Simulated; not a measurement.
CH₅BN₂O (`NB/N=C/O`), charge 0, multiplicity 1.

Question: Give a relaxed structure at PBE0-D4/def2-TZVP. (Estimate.)

Answer: Computed: 
```xyz
10

N    -1.1908   -1.3277    1.0361
B    -0.7840   -0.4555    0.0306
N     0.5089    0.1915    0.1451
C     0.8639    0.9768   -0.7739
O     2.0291    1.6228   -0.7692
H    -2.0697   -1.8119    1.0274
H    -0.6118   -1.5190    1.8369
H    -1.5171   -0.2624   -0.9066
H     0.2883    1.2296   -1.6706
H     2.4833    1.3558    0.0443
```
Point group Cs.
This is one stationary point; other conformers may exist.

Wall time of a run on this molecule: PBE0-D4/def2-TZVP vibrational analysis, 2.7 min. It ran on 2 threads of Arm Neoverse V1. Shared host; development build.
